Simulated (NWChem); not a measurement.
System: C$_{2}$H$_{5}$BClN; SMILES of its parts ClB.CC#N

```xyz
10

B      1.0701     1.0043     0.0072
H      1.7941     1.0559    -0.9710
H      1.6670     1.0989     1.0647
Cl    -0.3871     2.1408    -0.1078
C     -0.5461    -2.8159    -0.0001
C      0.0357    -1.4926    -0.0034
N      0.4906    -0.4372     0.0022
H     -1.6301    -2.7389    -0.1699
H     -0.3678    -3.3023     0.9699
H     -0.1002    -3.4255    -0.7992
```
Atoms are numbered in this order, from 1.

Level: PBE0/def2-SVP (NWChem), optimised geometry, unscaled harmonic frequencies. 

| frequency (cm⁻¹) | IR intensity (km/mol) |
|---|---|
| 27 | 0.1 |
| 87 | 2.6 |
| 166 | 0.0 |
| 286 | 1.9 |
| 419 | 0.3 |
| 475 | 3.5 |
| 613 | 2.5 |
| 697 | 45.7 |
| 799 | 5.1 |
| 964 | 4.9 |
| 1025 | 0.4 |
| 1030 | 7.9 |
| 1032 | 5.7 |
| 1105 | 192.0 |
| 1142 | 14.7 |
| 1380 | 2.7 |
| 1428 | 16.6 |
| 1430 | 16.2 |
| 2478 | 33.3 |
| 2509 | 84.1 |
| 2562 | 129.6 |
| 3074 | 0.9 |
| 3183 | 6.1 |
| 3184 | 4.7 |

| Item | Result |
|---|---|
| zero-point energy | 44.4 kcal/mol |
| thermal correction to the enthalpy at 298.15 K (with zero-point energy) | 49.2 kcal/mol |
| heat capacity Cv | 21.0 cal/(mol K) |
| entropy at 298.15 K and 1 atm (symmetry number 1) | 82.9 cal/(mol K) |
| dipole moment | 8.55 D |

Rigid rotor and harmonic oscillator; modes under 100 cm⁻¹ make the entropy uncertain.
